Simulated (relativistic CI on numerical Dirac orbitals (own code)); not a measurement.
# Ra⁴⁴⁺: computed level list

Method of calculation: Dirac-Coulomb-Breit CI, orbitals from a KLI potential per configuration, model QED, unscaled Slater integrals (own radial code, finite nucleus).

CI space (outside the closed core [Ar] 3d10): 4s2.4p6.4d8, 4s2.4p6.4d7.4f, 4s2.4p5.4d9, 4s.4p6.4d9, 4s2.4p5.4d8.4f, 4s.4p6.4d8.4f, 4s2.4p6.4d7.5s, 4s2.4p6.4d6.4f.5s, 4s2.4p6.4d7.5p, 4s2.4p5.4d8.5s, 4s2.4p6.4d7.5f, 4p6.4d9.4f, 4s2.4p6.4d6.5s.5p, 4s.4p6.4d7.4f.5s, 4s2.4p5.4d8.5d, 4s2.4p6.4d7.6p, 4s.4p6.4d8.5p, 4s2.4p6.4d7.6f, 4s2.4p5.4d8.5g, 4p6.4d9.5p, 4s2.4p5.4d8.6s, 4p6.4d8.4f.5s, 4s2.4p6.4d7.7p, 4p6.4d10, 4p5.4d10.4f, 4p6.4d9.5s, 4p5.4d10.5s, 4p5.4d9.4f.5s. Double excitations out of closed p, d and f shells are left out; levels of such configurations are missing from the list, as are those of other unlisted configurations, and high levels can miss mixing partners. These lack a partner that the ground configuration has and come out too high: 4s2.4p5.4d8.5d, 4s2.4p5.4d8.5g, 4s2.4p5.4d8.6s.

The lowest level is 4s2.4p6.4d8 3F_4, with 85 % of that term; Hund's rules for 4s2.4p6.4d8 give 3F with J = 4, in agreement.

| No. | Configuration | Term | J | E (cm⁻¹) | % | Landé g |
| --- | --- | --- | --- | --- | --- | --- |
| 1 | 4s2.4p6.4d8 | 3F | 4 | 0 | 85 | 1.208 |
| 2 | 4s2.4p6.4d8 | 1D | 2 | 38381 | 49 | 1.177 |
| 3 | 4s2.4p6.4d8 | 3P | 0 | 128870 | 50 |  |
| 4 | 4s2.4p6.4d8 | 3F | 3 | 341146 | 100 | 1.077 |
| 5 | 4s2.4p6.4d8 | 3P | 2 | 381710 | 51 | 1.148 |
| 6 | 4s2.4p6.4d8 | 3P | 1 | 400651 | 100 | 1.495 |
| 7 | 4s2.4p6.4d8 | 1G | 4 | 403433 | 85 | 1.029 |
| 8 | 4s2.4p6.4d8 | 3F | 2 | 713879 | 61 | 0.822 |
| 9 | 4s2.4p6.4d8 | 1S | 0 | 822182 | 50 |  |
| 10 | 4d7(2G).4f | 3G° | 4 | 2090934 | 28 | 1.128 |
| 11 | 4d7(2G).4f | 3D° | 3 | 2101263 | 21 | 1.264 |
| 12 | 4d7(4F).4f | 5G° | 5 | 2102513 | 32 | 1.177 |
| 13 | 4d7(2G).4f | 3P° | 2 | 2113808 | 16 | 1.337 |
| 14 | 4d7(2D).4f | 3F° | 2 | 2123897 | 28 | 1.146 |
| 15 | 4d7(4F).4f | 5H° | 6 | 2128468 | 23 | 1.147 |
| 16 | 4d7(4F).4f | 3I° | 7 | 2137341 | 32 | 1.095 |
| 17 | 4d7(2P).4f | 3D° | 1 | 2140964 | 57 | 0.736 |
| 18 | 4d7(2P).4f | 3G° | 4 | 2155118 | 29 | 1.064 |
| 19 | 4s2.4p5.4d9 | 3F° | 4 | 2156904 | 78 | 1.229 |
| 20 | 4s2.4p5.4d9 | 1D° | 2 | 2163181 | 25 | 1.152 |
| 21 | 4d7(2P).4f | 3F° | 3 | 2167482 | 32 | 1.032 |
| 22 | 4s2.4p5.4d9 | 3D° | 3 | 2184069 | 26 | 1.165 |
| 23 | 4d7(2D).4f | 3P° | 0 | 2191395 | 57 |  |
| 24 | 4d7(4F).4f | 3H° | 6 | 2203216 | 44 | 1.158 |
| 25 | 4d7(4F).4f | 5I° | 8 | 2212395 | 56 | 1.181 |
| 26 | 4d7(2D).4f | 3F° | 3 | 2216151 | 33 | 1.062 |
| 27 | 4s2.4p6.4d7.4f | 3G° | 5 | 2218263 | 23 | 1.098 |
| 28 | 4d7(2D).4f | 3P° | 1 | 2226124 | 34 | 1.062 |
| 29 | 4d7(4F).4f | 5H° | 7 | 2230276 | 43 | 1.173 |
| 30 | 4d7(4F).4f | 3D° | 2 | 2231758 | 34 | 1.135 |
| 31 | 4d7(2D).4f | 3G° | 4 | 2236058 | 30 | 1.076 |
| 32 | 4d7(2D).4f | 3D° | 2 | 2240342 | 31 | 1.045 |
| 33 | 4d7(2P).4f | 3G° | 5 | 2266189 | 43 | 1.125 |
| 34 | 4d7(2P).4f | 3F° | 4 | 2290524 | 33 | 1.119 |
| 35 | 4s2.4p5.4d9 | 1P° | 1 | 2293799 | 31 | 1.194 |
| 36 | 4s2.4p6.4d7.4f | 3D° | 3 | 2304496 | 18 | 1.285 |
| 37 | 4d7(2D).4f | 3H° | 6 | 2309569 | 49 | 1.179 |
| 38 | 4d7(2D).4f | 3F° | 4 | 2330449 | 39 | 1.180 |
| 39 | 4s2.4p6.4d7.4f | 3H° | 5 | 2334795 | 22 | 1.111 |
| 40 | 4d7(4F).4f | 5D° | 4 | 2335907 | 24 | 1.157 |
| 41 | 4d7(2D).4f | 3P° | 2 | 2344455 | 30 | 1.208 |
| 42 | 4d7(2G).4f | 3P° | 1 | 2350722 | 28 | 1.352 |
| 43 | 4s2.4p6.4d7.4f | 3D° | 2 | 2353805 | 23 | 1.080 |
| 44 | 4d7(2D).4f | 3G° | 5 | 2367611 | 40 | 1.158 |
| 45 | 4d7(2D).4f | 3D° | 3 | 2370340 | 24 | 1.112 |

Energies count from the lowest computed level; ° marks odd parity. Percentages are summed over parent terms; the parents shown are those of the largest component, closed shells are left out there.

The mean weight of the leading LS term, summed over parents, in these 45 levels is 41 %, and that of the leading jj configuration (from the same eigenvectors) 84 %, so jj coupling describes them better and the LS labels are nominal.

At this charge energies of transitions that change n are usually good to better than 1 %, and those within a shell (Δn = 0) to a few per cent.

LS names give the leading component of a level, which can be under half, so a name can repeat, a term be missing and a line seem to break the LS rules.

The run behind this took 6.7 s on one thread of Arm Neoverse V1. The host was shared, so the time is rough.
